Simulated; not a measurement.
Geometry (Å), basis def2-TZVPD:
```xyz
3

Te     0.00000     0.00000     0.00000
Cl     0.00000     0.00000     2.60951
Cl     0.00000     0.00000    -2.60951
```

Output of a run of the program:

```
WARN dft: RAYON_NUM_THREADS=1 ignored (pool sized by the plan → 1); use --threads N
Functional definition: r2SCANh
integrals: 0.08 GiB planned
1009 factors; their error is unknown
mean field: 0.98 GiB planned
mean field evaluation 1: about -32343.2207 eV, gradient 9.3e0 eV
mean field evaluation 2: about -32342.9633 eV, gradient 1.1e1 eV
mean field evaluation 4: about -32343.6948 eV, gradient 5.7e-1 eV
mean field evaluation 8: about -32343.7753 eV, gradient 1.3e-1 eV
mean field evaluation 16: about -32343.7754 eV, gradient 2.7e-5 eV
mean field -32343.77535379 eV, -1188.6118208533 hartree, gradient 2.6e-5 eV, S^2 0.755400; 1 other end points of the search recorded, 0 dependent functions left out
the calculation of the forces begins
reference -32343.77539438 eV, -1188.6118223451 hartree; 30, 29 occupied and 121, 122 virtual orbitals, 1009 factors
Total energy: -32343.77539438 eV, -1188.6118223451 hartree
Atom 0 at     0.000000     0.000000     0.000000 Å, force     0.000000     0.000000    -0.000000 eV/Å
Atom 1 at     0.000000     0.000000     2.609509 Å, force    -0.000000    -0.000000    -0.220132 eV/Å
Atom 2 at    -0.000000    -0.000000    -2.609509 Å, force    -0.000000    -0.000000     0.220132 eV/Å
Dipole moment:    -0.000000    -0.000000     0.000000 e Å
```

Problem. Write an input that produces this run.

Solution. This is not unique; one that fits is 
Input:
```yaml
crystal:
  periodic: [false, false, false]
  atoms:
    - {symbol: Te, position_ang: [0.00000000, 0.00000000, 0.00000000]}
    - {symbol: Cl, position_ang: [0.00000000, 0.00000000, 2.60950906]}
    - {symbol: Cl, position_ang: [-0.00000000, -0.00000000, -2.60950906]}
basis:
  gaussian:
    orbitals: def2-TZVPD
hamiltonian:
  xc: {name: r2SCANh}
total_charge: -1
magnetization: {spin_polarized: true, initial_magnetization: 1}
output: {forces: true}
```
